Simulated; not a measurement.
Reactions of CH$_{6}$ClNSi, SMILES `N[SiH2]CCl`.

Calculated with an electronic-structure code (gas phase, PBE0-D4/def2-TZVP geometries, no zero-point term in ΔE). CCSD(T)/CBS adds triple-zeta CCSD(T) − MP2 to the extrapolated MP2 energy (def2 sets, frozen cores). This one scheme is used for every species. DFT in def2-TZVPP. B3LYP here is the variant with VWN-RPA as its local correlation; programs differ in this. Elements past krypton have def2 core potentials. For Ga, Ge, Sn, Te outer-core shells are correlated without core-valence functions, which leaves a few kJ/mol of doubt a bond. Scalar relativity is left out up to krypton. Each species was taken in one conformer, which may not be the lowest. Close contacts that the SMILES don't draw, and that count in the energies: Ga···Cl 2.76 Å in `ClC[SiH2][GaH2]`.

```tsv
reaction	CCSD(T)/CBS(def2) (eV)
`N[SiH2]CCl` + `[SiH3][GaH2]` → `ClC[SiH2][GaH2]` + `N[SiH3]`	-0.01
`N[SiH2]CCl` + H–F → `N[SiH2]F` + `CCl`	?
`N[SiH2]CCl` + PH₃ → `P[SiH2]CCl` + NH₃	0.29
`N[SiH2]CCl` + `[SiH3][TeH]` → `[SiH3][Te]CCl` + `N[SiH3]`	?
`N[SiH2]CCl` + `B[TeH]` → `B[Te][SiH2]N` + `CCl`	-0.65
`N[SiH2]CCl` + `[NH2][GeH2][OH]` → `N[SiH2][O][GeH2][NH2]` + `CCl`	-1.41
`N[SiH2]CCl` + `[GeH3][SnH3]` → `ClC[SiH2][GeH3]` + `[NH2][SnH3]`	0.96
`N[SiH2]CCl` + `[OH][GeH3]` → `N[SiH2][O][GeH3]` + `CCl`	?
`N[SiH2]CCl` + GeH₄ → `ClC[SiH2][GeH3]` + NH₃	0.34
`N[SiH2]CCl` + H₂O → `O[SiH2]CCl` + NH₃	-0.44
```

Task: Fill in the missing values. (An estimate is asked.)

Result: The calculation gave: `N[SiH2]CCl` + H–F → `N[SiH2]F` + `CCl`: -1.62 eV; `N[SiH2]CCl` + `[SiH3][TeH]` → `[SiH3][Te]CCl` + `N[SiH3]`: +0.47 eV; `N[SiH2]CCl` + `[OH][GeH3]` → `N[SiH2][O][GeH3]` + `CCl`: -1.30 eV.

Largest T1 diagnostic: 0.015, for `B[TeH]`.

Wall-clock times of runs on species here (2 to 13 atoms): PBE0-D4/def2-TZVPP single point (24 runs), 0.15 to 5 s each on 2 to 4 threads, plus one NVIDIA H100 GPU for one of the runs; PBE0-D4/def2-TZVP vibrational analysis (21 runs), 0.8 s to 3.4 min each on 2 to 4 threads. They ran on various AMD EPYC, Arm Neoverse and Intel Xeon processors (where recorded). Some hosts and some GPUs were shared, and the program was a development build.
